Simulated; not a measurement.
A set of 12 reactions (redistribution), with CCSD(T)/CBS values in kJ/mol:

```tsv
reaction	ΔE
`O[SiH](F)[NH][GeH3]` + `B[Te]C` → `C[Te][SiH](O)F` + `B[NH][GeH3]`	-28.0
`[F][W]([F])([F])(=[S])[Cl]` + `FBBCl` → `[F][W]([F])(=[S])([Cl])[Cl]` + `FBBF`	-22.2
`O[SiH2][SiH2]O` + `[CH3][Al]([F])[GeH3]` → `O[SiH2][SiH2][GeH3]` + `[CH3][Al]([OH])[F]`	-62.2
`CB(N)Br` + `C[SiH2]B(O)Cl` → `CB(N)B(O)Cl` + `C[SiH2]Br`	-20.7
`[CH3][GaH][CH3]` + `N[SiH2]C[SeH]` → `[CH3][Ga]([CH3])[SeH]` + `C[SiH2]N`	-168.7
`Cl[SiH]1[SiH2][SiH2]1` + `BCN[SiH2]C` → `C[Si]1(Cl)[SiH2][SiH2]1` + `BCN[SiH3]`	-2.9
`N[Si](F)([SiH3])S` + `[F][GeH3]` → `N[Si](F)(F)[SiH3]` + `[SH][GeH3]`	-78.0
`[SiH3]B(Cl)[SeH]` + `OBC(F)Cl` → `ClB(Cl)[SeH]` + `OBC(F)[SiH3]`	-117.9
`CBC1[SiH2][SiH2]1` + `B/C=C/O` → `CB/C=C/O` + `BC1[SiH2][SiH2]1`	12.9
`[GaH2][C]1=NC1` + `O=C(S)[TeH]` → `O=[C](S)[GaH2]` + `[TeH]C1=NC1`	28.2
`C#CBCO` + `B[SiH2]C` → `C#CB[SiH2]C` + `BCO`	-4.2
`C[O][SnH]([SH])[Cl]` + `[SH][Al]([Cl])[Br]` → `C[O][Sn]([SH])([Cl])[Cl]` + `[SH][AlH][Br]`	71.0
```

Gas-phase electronic energies from the program, PBE0-D4/def2-TZVP geometries. CBS: MP2 limit from def2 TZ/QZ plus the TZ coupled-cluster correction, frozen cores. This one scheme is used for every species. Double bonds are as drawn, so ΔE can hold a change between cis and trans. Functionals use def2-TZVPP. B3LYP here is the variant with VWN-RPA as its local correlation; programs differ in this. Elements past krypton have def2 core potentials. For Br, Ga, Ge, Se, Sn, Te, W outer-core shells are correlated without core-valence functions, which leaves a few kJ/mol of doubt a bond. Scalar relativity is left out up to krypton. Each species was taken in one conformer, which may not be the lowest. Close contacts that the SMILES don't draw, and that count in the energies: O···B 1.68 Å in `BCO`.

(1) Give the mean, mean absolute and largest difference (level minus CCSD(T)/CBS, kJ/mol) for: PBE-D4, r2SCAN-D4, PBE0-D4, ωB97M-V, B2PLYP, r2SCAN, B3LYP, HF/def2-TZVPP, SCS-MP2/def2-TZVPP, CCSD/def2-TZVPP, CCSD(T)/def2-TZVPP, HF/def2-QZVPP, MP2/def2-QZVPP, SCS-MP2/def2-QZVPP. (An estimate is asked.)

The largest T1 diagnostic in the set is 0.021, for `[F][W]([F])([F])(=[S])[Cl]` (customary mark 0.02).

CCSD(T)/CBS is a level of theory with its own doubt, and the functionals carry their triple-zeta basis error, so these figures describe this set and don't rank the functionals.

Answers

(1) The calculation gave: 
```csv
level,mean,mean absolute,largest
PBE-D4,0.9,5.6,-11.6
r2SCAN-D4,0.7,3.4,11.1
PBE0-D4,0.4,2.8,-8.8
ωB97M-V,0.1,3.3,8.2
B2PLYP,-0.6,1.4,-4.0
r2SCAN,0.7,3.3,11.6
B3LYP,0.0,2.9,-8.5
HF/def2-TZVPP,1.4,7.2,29.9
SCS-MP2/def2-TZVPP,-1.0,2.7,-8.5
CCSD/def2-TZVPP,0.8,2.2,3.9
CCSD(T)/def2-TZVPP,0.6,1.9,4.0
HF/def2-QZVPP,1.4,7.4,30.9
MP2/def2-QZVPP,-2.6,3.9,-15.0
SCS-MP2/def2-QZVPP,-1.3,2.3,-9.4
```

Wall-clock times of runs on species here (5 to 15 atoms): PBE-D4/def2-TZVPP single point (48 runs), 0.7 to 19 s each on 2 to 4 threads, plus one NVIDIA H100 GPU for one of the runs; r2SCAN-D4/def2-TZVPP single point (48 runs), 1.2 to 29 s each on 2 to 4 threads, plus one NVIDIA H100 GPU for one of the runs; B97M-V/def2-TZVPP single point (36 runs), 2.2 to 31 s each on 2 to 4 threads; wB97M-V/def2-TZVPP single point (48 runs), 2.5 to 52 s each on 2 to 4 threads, plus one NVIDIA H100 GPU for one of the runs; PBE0-D4/def2-TZVP relaxation (48 runs), 7.5 s to 3.2 min each on 2 to 4 threads, plus one NVIDIA H100 GPU for 2 of the runs; PBE0-D4/def2-TZVP vibrational analysis (36 runs), 20 s to 5.4 min each on 2 to 4 threads, plus one NVIDIA H100 GPU for one of the runs. They ran on various AMD EPYC, Arm Neoverse and Intel Xeon processors (where recorded). Some hosts and some GPUs were shared with other jobs. The program was a development build.
